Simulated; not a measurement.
Reaction: AsH3 (arsane, SMILES [AsH3]) → AsH2 (SMILES [AsH2], doublet) + H (doublet) (the As-H bond breaks)
Each species at its own B3LYP-D3(BJ)/def2-TZVP minimum.

Quantity: bond dissociation energy (enthalpy at 298 K, B3LYP-D3(BJ) rigid-rotor harmonic-oscillator terms), in kJ/mol. UHF or UKS for unpaired electrons; spin-orbit terms are left out. Cores are frozen in correlated methods (noble-gas shells, and filled d and f shells in the p block). No relativity. CBS(X,Y): correlation extrapolated as X^-3, Hartree-Fock from the larger set (Q,5: extrapolated as (X+1)exp(-9√X)). A bracket is a step between two methods taken in the basis named. Double hybrids freeze cores in their MP2 part. Where a partner has so few electrons that a lower coupled-cluster level is exact, that level stands in.

CCSD(T)/CBS(cc-pVQZ,cc-pV5Z) + [CCSDT(Q) - CCSD(T)]/cc-pVQZ + [CCSDTQ - CCSDT(Q)]/cc-pVDZ gives 311.9 kJ/mol.

Problem. How far off this value is PBE/def2-TZVPD, in which direction, and which of these levels come nearer: r2SCAN/def2-TZVPD, B3LYP/def2-TZVPD, wB97M-V/def2-TZVPD, B2PLYP/def2-TZVPD, CCSD(T)/CBS(cc-pVQZ,cc-pV5Z)?

Solution. PBE gives 304.7 kJ/mol, 7.2 kJ/mol below it. Differences of the others: r2SCAN/def2-TZVPD -7.3; B3LYP/def2-TZVPD -3.0; wB97M-V/def2-TZVPD -2.2; B2PLYP/def2-TZVPD -8.1; CCSD(T)/CBS(cc-pVQZ,cc-pV5Z) -0.1 kJ/mol. Nearer than PBE: B3LYP/def2-TZVPD, wB97M-V/def2-TZVPD, CCSD(T)/CBS(cc-pVQZ,cc-pV5Z).
